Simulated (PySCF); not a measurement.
GeAt: from constants to spectrum

UHF-CCSD(T) constants of GeAt, ²Π (doublet), unpaired electrons π ↑ (basis Ge aug-cc-pVDZ-PP with ECP10, At aug-cc-pVDZ-PP with ECP60; scalar-relativistic core potentials; PySCF 2.14; masses 73.9212 and 209.9871 u):

| Quantity | Value |
| --- | --- |
| ωe | 206.1 cm⁻¹ |
| ωexe | 0.435 cm⁻¹ |
| Be | 0.043503 cm⁻¹ |
| αe | 0.000129 cm⁻¹ |
| D (centrifugal) | 7.75e-09 cm⁻¹ |
| De to Ge + At | 2.55 eV |

Q: Give the vibrational terms G(v) and spacings up to v = 6.

A: G(v) = ωe(v+½) − ωexe(v+½)².

```tsv
v	G(v) (cm⁻¹)	G(v) − G(v−1)	Bv (cm⁻¹)
0	102.9		0.04344
1	308.2	205.2	0.04331
2	512.5	204.4	0.04318
3	716.0	203.5	0.04305
4	918.6	202.6	0.04292
5	1120.4	201.8	0.04279
6	1321.3	200.9	0.04266
```

Q: How well does the Morse estimate ωe²/(4ωexe) reproduce De, and what is D0?

A: It gives 3.03 eV, 119 % of the computed De. D0 = De − G(0) = 2.55 − 0.01 = 2.54 eV.

Correlated steps freeze 8 core orbitals. Correlated levels converge slowly with the basis: in double zeta they bind strong bonds too weakly, by up to about 1 eV, and carry superposition errors of some tenths. These are scalar-relativistic numbers at best; spin–orbit coupling would shift them, the dissociation energy most. The state was picked by a PBE0 search and need not be the measured ground state.
